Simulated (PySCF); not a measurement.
Isomers of C7H15OPSi, mass 174.063 u with the commonest isotopes. The calculation used PBE0-D3(BJ)/def2-SVP geometry optimisation, gas phase in PySCF 2.14.0. One conformer each, none proved a minimum here; rigid rotors.

**Question.** Order these by radius of gyration √(Σ m r²/M), largest first.
A. `[CH3:1][CH:2]([CH3:3])[P@@:4]1(=[O:5])[CH2:6][CH:7]=[C:8]([SiH3:9])[CH2:10]1` with C1–C2–P4–O5 177°, C2–P4–C6–C7 95°, P4–C6–C7–C8 10°, C7–C8–C10–P4 -12°, C2–P4–C10–C8 -94°
B. `[CH3:1][CH2:2][P:3]1[CH2:4][CH2:5][C:6]([O:7][CH3:8])=[C:9]1[SiH3:10]` with C1–C2–P3–C4 -81°, C5–C6–O7–C8 11°, C2–P3–C4–C5 -81°, P3–C4–C5–C6 -22°, C4–C5–C6–O7 -168°, C2–P3–C9–C6 90°
C. `[CH2:1]=[CH:2][CH2:3][P:4]([CH2:5][SiH3:6])[CH2:7][C:8]([CH3:9])=[O:10]` with C1–C2–C3–P4 -95°, C2–C3–P4–C5 -41°, C3–P4–C5–Si6 -177°, C3–P4–C7–C8 74°, P4–C7–C8–C9 89°

**Answer.** C (2.541 Å), B (2.444 Å), A (2.394 Å).

**Question.** Order these by rotational constant B, largest first.
A. `[CH3:1][C:2](=[O:3])[CH2:4][P:5]([CH2:6][SiH3:7])[CH:8]1[CH2:9][CH2:10]1` with C1–C2–C4–P5 -75°, C2–C4–P5–C6 -166°, C4–P5–C6–Si7 -73°, C4–P5–C8–C9 167°
B. `[CH3:1][CH2:2][P:3]1[CH2:4][CH2:5][C:6]([O:7][CH3:8])=[C:9]1[SiH3:10]` with C1–C2–P3–C4 -81°, C5–C6–O7–C8 11°, C2–P3–C4–C5 -81°, P3–C4–C5–C6 -22°, C4–C5–C6–O7 -168°, C2–P3–C9–C6 90°
C. `[CH2:1]=[CH:2][CH2:3][P:4]([CH2:5][SiH3:6])[CH2:7][C:8]([CH3:9])=[O:10]` with C1–C2–C3–P4 -95°, C2–C3–P4–C5 -41°, C3–P4–C5–Si6 -177°, C3–P4–C7–C8 74°, P4–C7–C8–C9 89°
D. `[CH3:1][CH:2]([CH3:3])[P@@:4]1(=[O:5])[CH2:6][CH:7]=[C:8]([SiH3:9])[CH2:10]1` with C1–C2–P4–O5 177°, C2–P4–C6–C7 95°, P4–C6–C7–C8 10°, C7–C8–C10–P4 -12°, C2–P4–C10–C8 -94°

**Answer.** B (705.0 MHz), C (687.0 MHz), A (668.1 MHz), D (639.2 MHz).

**Question.** Order these by rotational constant A, largest first.
A. `[CH3:1][C:2](=[O:3])[CH2:4][P:5]([CH2:6][SiH3:7])[CH:8]1[CH2:9][CH2:10]1` with C1–C2–C4–P5 -75°, C2–C4–P5–C6 -166°, C4–P5–C6–Si7 -73°, C4–P5–C8–C9 167°
B. `[CH3:1][O:2][C:3]1=[C:4]([SiH3:5])[P:6]1[C:7]([CH3:8])([CH3:9])[CH3:10]` with C1–O2–C3–C4 0°
C. `[CH2:1]=[CH:2][CH2:3][P:4]([CH2:5][SiH3:6])[CH2:7][C:8]([CH3:9])=[O:10]` with C1–C2–C3–P4 -95°, C2–C3–P4–C5 -41°, C3–P4–C5–Si6 -177°, C3–P4–C7–C8 74°, P4–C7–C8–C9 89°
D. `[CH3:1][CH2:2][P:3]1[CH2:4][CH2:5][C:6]([O:7][CH3:8])=[C:9]1[SiH3:10]` with C1–C2–P3–C4 -81°, C5–C6–O7–C8 11°, C2–P3–C4–C5 -81°, P3–C4–C5–C6 -22°, C4–C5–C6–O7 -168°, C2–P3–C9–C6 90°
E. `[CH3:1][CH:2]([CH3:3])[P@@:4]1(=[O:5])[CH2:6][CH:7]=[C:8]([SiH3:9])[CH2:10]1` with C1–C2–P4–O5 177°, C2–P4–C6–C7 95°, P4–C6–C7–C8 10°, C7–C8–C10–P4 -12°, C2–P4–C10–C8 -94°

**Answer.** E (1545 MHz), D (1274 MHz), B (1233 MHz), A (1133 MHz), C (1082 MHz).

| SMILES | point group | Ia (u·Å²) | Ib (u·Å²) | Ic (u·Å²) | κ | μa (D) | μb (D) | μc (D) |
| --- | --- | --- | --- | --- | --- | --- | --- | --- |
| C=CCP(C[SiH3])CC(C)=O | C1 | 466.93 | 735.64 | 1046.00 | -0.32 | 1.87 | 0.17 | 0.52 |
| CCP1CCC(OC)=C1[SiH3] | C1 | 396.73 | 716.87 | 966.49 | -0.52 | 1.33 | 3.83 | 1.09 |
| CC(=O)CP(C[SiH3])C1CC1 | C1 | 446.09 | 756.41 | 1066.59 | -0.41 | 1.42 | 0.55 | 0.50 |
| COC1=C([SiH3])P1C(C)(C)C | C1 | 409.93 | 714.91 | 923.29 | -0.53 | 1.11 | 0.76 | 1.72 |
| CC(C)[P@@]1(=O)CC=C([SiH3])C1 | C1 | 327.16 | 790.62 | 877.56 | -0.87 | 1.66 | 2.28 | 2.09 |

Time and hardware: 5 timed runs behind this (PBE0-D3(BJ)/def2-SVP geometry optimisation; inputs of 25 atoms) took 5 to 11 min of wall time each (median 5.5 min), on one thread of various Arm Neoverse and Intel Xeon processors. The hosts were shared with other jobs, which can slow a run.
